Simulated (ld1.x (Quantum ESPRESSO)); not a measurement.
## Pseudopotential generation for Th (Z = 90): ultrasoft, LDA (PZ), scalar-relativistic.

thorium (Th), ultrasoft, made with ld1.x (Quantum ESPRESSO) 7.5 (LDA (PZ), scalar-relativistic). Core [Xe] 4f14 5d10 6s2, reference 5f0 6p6 6d2 7s1 7p1. Waves: 7s (bound): rcut 2.50, rcutus 3.10 bohr; 7s channel at 0.4 Ry: rcut 2.50, rcutus 3.10 bohr; 6p (bound): rcut 2.55, rcutus 3.25 bohr; 7p (bound): rcut 2.55, rcutus 3.25 bohr; 6d (bound): rcut 2.50, rcutus 3.25 bohr; 6d channel at 0.05 Ry: rcut 2.50, rcutus 3.25 bohr; 5f (bound, empty): rcut 1.45, rcutus 1.90 bohr; 5f channel at -0.05 Ry: rcut 1.45, rcutus 1.90 bohr. Local part: all-electron potential smoothed inside 2.50 bohr (lloc = -1). Core correction: a·sin(br)/r model core, default radius (core density twice the valence density). Augmentation charge: PSQ, radius 1.65 bohr.

All-electron outer shells of the reference configuration (LDA (PZ), scalar-relativistic, ld1.x):

| shell | level (eV) | outermost node (bohr) | outermost maximum (bohr) |
| --- | --- | --- | --- |
| 5d | -92.30 | 0.44 | 0.84 |
| 6s | -47.48 | 0.81 | 1.40 |
| 6p | -24.77 | 0.92 | 1.67 |
| 7s | -5.39 | 1.81 | 3.45 |
| 5f | -5.28 | 0.46 | 1.15 |
| 6d | -4.25 | 1.12 | 2.40 |
| 7p | -1.96 | 2.26 | 4.77 |

(1) Is a potential produced?

## Answers

(1) No. ld1.x (Quantum ESPRESSO) 7.5 stopped with "find_q: problem finding q": no Bessel wave vectors were found that match the logarithmic derivative at the chosen radius.

Time and hardware: the run behind this lasted 0.17 s of wall time on one thread (processor not recorded).
